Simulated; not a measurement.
Molecule: bicarbonate, CHO$_{3}$, charge -1, multiplicity 1. It need not be the lowest isomer of its formula. SMILES: OC(=O)[O-]

Atoms: O1, C2, O3, O4, H5. Bonds: O1-C2, O1-H5, C2-O3, C2-O4.

Optimised bond lengths (Å) and angles (degrees) at several levels: HF/def2-TZVP with the program; SVWN5/def2-TZVP with the program; PBE/def2-TZVP with the program; PBE0/def2-TZVP with the program; MP2/def2-TZVP with the program.

```
coordinate  HF/def2-TZVP  SVWN5/def2-TZVP  PBE/def2-TZVP  PBE0/def2-TZVP  MP2/def2-TZVP
----------  ------------  ---------------  -------------  --------------  -------------
O1-C2              1.395            1.432              ?           1.432          1.445
O1-H5              0.941            0.977              ?           0.962          0.967
C2-O3              1.229            1.251              ?           1.246          1.252
C2-O4              1.214            1.232              ?           1.230          1.236
C2-O1-H5           104.4             99.6              ?           101.3          100.4
O1-C2-O3           113.8            113.0              ?           113.4          113.3
O1-C2-O4           114.6            114.6              ?           114.3          114.0
O3-C2-O4           131.6            132.4              ?           132.3          132.7
```

### Question
Fill in the missing entries.

### Answer

- O1-C2, PBE/def2-TZVP: 1.469
- O1-H5, PBE/def2-TZVP: 0.975
- C2-O3, PBE/def2-TZVP: 1.259
- C2-O4, PBE/def2-TZVP: 1.242
- C2-O1-H5, PBE/def2-TZVP: 100.1
- O1-C2-O3, PBE/def2-TZVP: 113.1
- O1-C2-O4, PBE/def2-TZVP: 113.9
- O3-C2-O4, PBE/def2-TZVP: 132.9
